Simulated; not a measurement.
The numbers below are computed, except where a source is named.
Neutral tennessine, configuration [Rn] 5f14 6d10 7s2 7p5 (a chosen configuration; the ground configuration is not known).

Code: a radial shooting solver on a logarithmic mesh with Libxc functionals. Model: Dirac Kohn-Sham, exchange-only LDA, spin-unpolarised, spherical densities, finite nucleus; open shells are shared between the two j in proportion to 2j + 1; Fermi nuclear charge, rms radius 6.13 fm (estimated from 0.836 A^(1/3) + 0.57 fm).

Energy parts (eV):
part                   energy
total             -1455466.61
kinetic            2196037.08
electron-nucleus  -4140705.67
Hartree             509107.09
exchange            -19905.11

Orbitals (lengths in bohr, moments of r in powers of bohr; r(90%) holds 90 % of the orbital's charge):
orbital	occ.	eigenvalue (eV)	<1/r>	r(90%)	<r^4>	<r^2>	small-component weight
1s1/2	2	-216042.2	209.3	0.0173	4.676e-08	0.0001199	2.31e-01
2s1/2	2	-44906.34	57.15	0.0600	5.399e-06	0.001685	5.77e-02
2p1/2	2	-44010.11	58.81	0.0499	2.689e-06	0.001051	5.89e-02
2p3/2	4	-30000.27	30.31	0.0692	9.596e-06	0.002198	4.26e-02
3s1/2	2	-12166.53	19.70	0.147	0.0001976	0.01129	2.03e-02
3p1/2	2	-11676.58	19.99	0.139	0.0001554	0.009714	2.06e-02
3p3/2	4	-8262.543	12.43	0.174	0.0003870	0.01570	1.57e-02
3d3/2	4	-7442.292	12.33	0.154	0.0002302	0.01142	1.56e-02
3d5/2	6	-6894.690	11.32	0.162	0.0002868	0.01291	1.47e-02
4s1/2	2	-3560.918	8.305	0.304	0.003693	0.05075	8.02e-03
4p1/2	2	-3309.134	8.304	0.300	0.003481	0.04868	8.00e-03
4p3/2	4	-2321.607	5.741	0.364	0.007572	0.07245	6.12e-03
4d3/2	4	-1918.584	5.576	0.359	0.007042	0.06816	5.89e-03
4d5/2	6	-1767.654	5.215	0.375	0.008409	0.07472	5.53e-03
4f5/2	6	-1240.364	5.010	0.355	0.006624	0.06293	5.17e-03
4f7/2	8	-1195.296	4.876	0.362	0.007190	0.06577	5.02e-03
5s1/2	2	-972.9152	3.847	0.584	0.05156	0.1929	3.13e-03
5p1/2	2	-855.6643	3.768	0.594	0.05482	0.1975	3.04e-03
5p3/2	4	-562.3109	2.775	0.717	0.1169	0.2889	2.27e-03
5d3/2	4	-388.7721	2.579	0.763	0.1478	0.3192	2.02e-03
5d5/2	6	-348.7621	2.428	0.798	0.1773	0.3497	1.87e-03
5f5/2	6	-140.9251	2.092	0.924	0.3157	0.4443	1.45e-03
5f7/2	8	-131.7672	2.037	0.946	0.3468	0.4652	1.39e-03
6s1/2	2	-201.8828	1.750	1.16	0.7943	0.7576	1.01e-03
6p1/2	2	-156.3320	1.650	1.22	0.9917	0.8395	9.14e-04
6p3/2	4	-87.7552	1.230	1.53	2.428	1.306	6.08e-04
6d3/2	4	-32.9234	0.9993	1.91	5.872	1.946	4.13e-04
6d5/2	6	-26.6520	0.9293	2.05	7.772	2.222	3.63e-04
7s1/2	2	-22.9217	0.6964	2.71	23.63	4.001	2.02e-04
7p1/2	1.66667	-11.5751	0.5881	3.25	49.12	5.576	1.44e-04
7p3/2	3.33333	-3.9877	0.3945	4.84	241.5	11.86	6.43e-05

The highest occupied level is 7p3/2 at -3.988 eV. The electron density at the nucleus is 5.524e+07 e/bohr^3.

Cost: the calculation behind this took 0.22 s on one thread of Arm Neoverse V1. The host was shared with other jobs, which can slow a run.
